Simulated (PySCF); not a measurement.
NO, doublet, geometry from GFN2-xTB; BHANDHLYP/def2-SVP, TDA in PySCF.

This input is right and runs as meant.

Here is a job for PySCF.
```python
from pyscf import gto, scf, dft, tdscf

mol = gto.M(
    atom='''
N    -0.00000000   -0.00000000   -0.61623737
O     0.00000000    0.00000000    0.53920770
''',
    basis='def2-svp',
    spin=1,
    verbose=4,
)

mf = dft.UKS(mol)
mf.xc = 'bhandhlyp'
mf.kernel()
td = mf.TDA()
td.nstates = 5
td.kernel()
td.analyze()
```

It converges to -129.71927 Eh.

Edit:
```diff
 td = mf.TDA()
-td.nstates = 5
+td.nstate = 5
 td.kernel()
```

### Question
What happens when this is run?

### Answer
td.nstate is no attribute, so the default of three states ran. The run ends without an error and gives excitation energies of 0.16, 6.32, 6.46 eV, where the correct input gives 0.16, 6.32, 6.46, 6.80, 8.10 eV. In both, the 0.16 eV root is no real excited state: it is the other component of the degenerate ²Π ground state (π* → π*), lifted from zero because the UKS reference occupies only one of the two π* orbitals.

Edit:
```diff
 mf.kernel()
-td = mf.TDA()
+td = mf.TDDFT_TDA()
 td.nstates = 5
```

### Question
Predict the outcome of the edited job.

### Answer
The class name is misspelt. The run stops with an error: `AttributeError: 'UKS' object has no attribute 'TDDFT_TDA'`.

Edit:
```diff
 mf.xc = 'bhandhlyp'
+mf.max_cycle = 2
 mf.kernel()
```

### Question
What happens when this is run?

### Answer
The response ran on an unconverged SCF. The run doesn't converge: `WARN: Ground state SCF is not converged`.

Edit:
```diff
 td.nstates = 5
+td.max_cycle = 1
 td.kernel()
```

### Question
Predict the outcome of the edited job.

### Answer
td.max_cycle is too small. The run doesn't converge: `TD-SCF states [0, 1, 2, 3, 4] not converged.`.
